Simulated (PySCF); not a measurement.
Isomers of C5H12BN.

All values: PBE0/pcSseg-1 (PySCF) at PBE0-D3(BJ)/def2-SVP geometries, gas phase, one conformer each.

**Question.** Rank by LUMO energy, highest first.
A. `[CH3:1][BH:2][N:3]1[CH2:4][CH2:5][CH2:6][CH2:7]1` with C1–B2–N3–C4 180°, B2–N3–C4–C5 -155°, N3–C4–C5–C6 -37°, C4–C5–C6–C7 38°, C5–C6–C7–N3 -25°
B. B(CNMe)Me3 (`C[N+]#[C-]->B(C)(C)C`)
C. `[NH2:1][BH:2][CH:3]1[CH2:4][CH2:5][CH2:6][CH2:7]1` with N1–B2–C3–C4 122°, B2–C3–C4–C5 164°, C3–C4–C5–C6 -32°, C4–C5–C6–C7 9°, C5–C6–C7–C3 17°
D. `[CH2:1]=[CH:2][CH2:3][BH:4][N:5]([CH3:6])[CH3:7]` with C1–C2–C3–B4 -116°, C2–C3–B4–N5 87°

**Answer.** C (0.77 eV), A (0.54 eV), D (0.11 eV), B (-0.24 eV).

**Question.** Rank by the highest Hirshfeld charge on any atom, highest value first.
A. `[CH2:1]=[C:2]([CH3:3])[BH:4][N:5]([CH3:6])[CH3:7]` with C1–C2–B4–N5 -54°
B. B(CNMe)Me3 (`C[N+]#[C-]->B(C)(C)C`)
C. `[NH2:1][BH:2][CH:3]1[CH2:4][CH2:5][CH2:6][CH2:7]1` with N1–B2–C3–C4 122°, B2–C3–C4–C5 164°, C3–C4–C5–C6 -32°, C4–C5–C6–C7 9°, C5–C6–C7–C3 17°

**Answer.** B (+0.176 e), C (+0.132 e), A (+0.112 e).

**Question.** Rank by the lowest IAO charge on any atom, lowest value first.
A. `[CH2:1]=[CH:2][CH2:3][BH:4][N:5]([CH3:6])[CH3:7]` with C1–C2–C3–B4 -116°, C2–C3–B4–N5 87°
B. `[CH3:1][BH:2][N:3]1[CH2:4][CH2:5][CH2:6][CH2:7]1` with C1–B2–N3–C4 180°, B2–N3–C4–C5 -155°, N3–C4–C5–C6 -37°, C4–C5–C6–C7 38°, C5–C6–C7–N3 -25°
C. `[NH2:1][BH:2][CH:3]1[CH2:4][CH2:5][CH2:6][CH2:7]1` with N1–B2–C3–C4 122°, B2–C3–C4–C5 164°, C3–C4–C5–C6 -32°, C4–C5–C6–C7 9°, C5–C6–C7–C3 17°

**Answer.** B (-0.567 e), C (-0.519 e), A (-0.404 e).

All values together:

```csv
SMILES,μ (D),HOMO (eV),LUMO (eV),lowest IAO charge (e),highest IAO charge (e),lowest Hirshfeld charge (e),highest Hirshfeld charge (e)
CBN1CCCC1,2.10,-6.92,0.54,-0.567 (C),+0.146 (H),-0.198 (C),+0.120 (B)
C=CCBN(C)C,1.82,-6.92,0.11,-0.404 (C),+0.154 (H),-0.143 (C),+0.123 (B)
C[N+]#[C-]->B(C)(C)C,6.52,-7.36,-0.24,-0.520 (C),+0.296 (C),-0.196 (C),+0.176 (C)
C=C(C)BN(C)C,1.66,-6.88,-0.18,-0.404 (C),+0.157 (H),-0.115 (C),+0.112 (B)
NBC1CCCC1,1.79,-8.11,0.77,-0.519 (N),+0.270 (H),-0.232 (N),+0.132 (H)
```

Conformers: `[CH3:1][BH:2][N:3]1[CH2:4][CH2:5][CH2:6][CH2:7]1` with C1–B2–N3–C4 180°, B2–N3–C4–C5 -155°, N3–C4–C5–C6 -37°, C4–C5–C6–C7 38°, C5–C6–C7–N3 -25°; `[CH2:1]=[CH:2][CH2:3][BH:4][N:5]([CH3:6])[CH3:7]` with C1–C2–C3–B4 -116°, C2–C3–B4–N5 87°; `[CH2:1]=[C:2]([CH3:3])[BH:4][N:5]([CH3:6])[CH3:7]` with C1–C2–B4–N5 -54°; `[NH2:1][BH:2][CH:3]1[CH2:4][CH2:5][CH2:6][CH2:7]1` with N1–B2–C3–C4 122°, B2–C3–C4–C5 164°, C3–C4–C5–C6 -32°, C4–C5–C6–C7 9°, C5–C6–C7–C3 17°.

Run times: 5 timed runs behind this (PBE0/pcSseg-1 NMR shielding; inputs of 19 atoms) took 19 to 32 s of wall time each (median 26 s), on one thread of Arm Neoverse V1 or Arm Neoverse V2 (where recorded). Some hosts were shared with other jobs, which can slow a run.
